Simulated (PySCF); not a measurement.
Input of a run (PBE0-D3(BJ)/def2-SVP geometry optimisation, gas phase, def2 core potentials past Kr (PySCF 2.14.0)), started from GFN2-xTB:
```
{"job": {"xc": "PBE0", "basis": "def2-SVP", "d3": "d3bj", "grid": 1, "maxiter": 40, "kind": "geom"}, "charge": 0, "multiplicity": 1}
In     1.371650     1.497330    -0.044330
H      3.123490     1.735690    -0.007020
H      0.509420     3.030860    -0.100610
C      0.244270    -0.470080    -0.035950
C     -0.711760    -0.483980    -1.220810
C     -0.514320    -0.616030     1.277090
H      0.973930    -1.281390    -0.133390
H     -0.160700    -0.477470    -2.164490
H     -1.361870     0.394640    -1.194800
H     -1.346650    -1.372420    -1.196710
H     -1.118750    -1.526060     1.272770
H      0.176670    -0.664470     2.122370
H     -1.185390     0.233390     1.425880
```

Output (energies in Eh, forces in Eh/bohr):
```
step   0  E = -309.58924343  max force = 0.013765
step   1  E = -309.59201306  max force = 0.003629
step   2  E = -309.59221153  max force = 0.001800
step   3  E = -309.59224509  max force = 0.000524
step   4  E = -309.59226732  max force = 0.000684
step   5  E = -309.59228058  max force = 0.000659
step   6  E = -309.59228810  max force = 0.000407
optimisation converged
```

**Question.** Summarise the run.

**Answer.** The energy falls by 0.083 eV over 7 energy and gradient evaluations, the largest force component goes from 0.0138 to 4.1e-04 Eh/bohr, and the atoms move by 0.081 Å rms after alignment. The bond that changes most is In1–C4 (ends: indium bonded to C and 2 H; carbon bonded to 2 C, In and H), which shortens by 0.072 Å. Bonds longer at the end by more than 0.005 Å: 7 of 12; shorter: 3. Among the angles that change most is H2–In1–H3, from 111.6° to 119.0°. The energy never rose by more than 1e-6 Eh on the way. The first step brought 91 % of the lowering.

**Question.** What are the final bond lengths?

**Answer.** In1–H2 1.741 Å, In1–H3 1.745 Å, In1–C4 2.196 Å, C4–C5 1.524 Å, C4–C6 1.526 Å, C4–H7 1.103 Å, C5–H8 1.102 Å, C5–H9 1.103 Å, C5–H10 1.106 Å, C6–H11 1.106 Å, C6–H12 1.102 Å, C6–H13 1.103 Å. Numbering counts from 1 in the input's order; the species is InH2(iPr) (`[H][In]([H])[CH](C)C`).

The run used 113 basis functions and 42 SCF cycles in all.

PBE0-D3(BJ)/def2-SVP frequencies: not computed here. One conformer, not necessarily the lowest.

Timing: the PBE0-D3(BJ)/def2-SVP geometry optimisation behind this (13 atoms in its input) took 27 s on one thread (processor not recorded).
